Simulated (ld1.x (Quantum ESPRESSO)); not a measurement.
# Building the TM semilocal potential for Po (Z = 84) (PBE, scalar-relativistic).

| Quantity | Value |
| --- | --- |
| Element | polonium (Po) |
| Generator | ld1.x (Quantum ESPRESSO) 7.5 |
| Type | norm-conserving Troullier–Martins (semilocal form) |
| Functional | PBE |
| Relativity | scalar-relativistic |
| Frozen core | [Xe] 4f14 |
| Valence charge | 16 |
| Reference configuration | 5d10 6s2 6p4 |
| Partial waves | 6p (bound): rc 1.90 bohr; 5d (bound): rc 1.10 bohr; 6s (bound): rc 1.45 bohr |
| Local potential | the s channel |
| Core correction | Bessel-smoothed model core inside 0.95 bohr |

All-electron outer shells of the reference configuration (PBE, scalar-relativistic, ld1.x):

```json
{"shell": "5s", "level (eV)": "-171.91", "outermost node (bohr)": "0.43", "outermost maximum (bohr)": "0.76"}
{"shell": "5p", "level (eV)": "-106.19", "outermost node (bohr)": "0.47", "outermost maximum (bohr)": "0.83"}
{"shell": "5d", "level (eV)": "-33.23", "outermost node (bohr)": "0.50", "outermost maximum (bohr)": "0.99"}
{"shell": "6s", "level (eV)": "-16.91", "outermost node (bohr)": "0.96", "outermost maximum (bohr)": "1.79"}
{"shell": "6p", "level (eV)": "-5.62", "outermost node (bohr)": "1.11", "outermost maximum (bohr)": "2.30"}
```

Results:

* Cutoffs needed: 100 Ry and 180 Ry (the cutoffs (Ry, on a coarse ladder) from which the occupation-weighted sum of valence levels, in a spherical-Bessel basis at the reference potential, stays within 10 and 1 mRy of its value at 400 Ry)
* Ghost test: no extra level below or beside the all-electron valence levels (p, d, s tested); the semilocal form is local in each channel, so this says nothing of the separable form that plane-wave codes build from it (spherical-Bessel basis up to 400 Ry, 20 bohr box)
* Largest excitation error: -39 meV (all-electron minus pseudo) for 5d10 6s2 6p0, out of 7 test configurations

Generation and tests took about 1.7 s on one core of a shared server CPU.
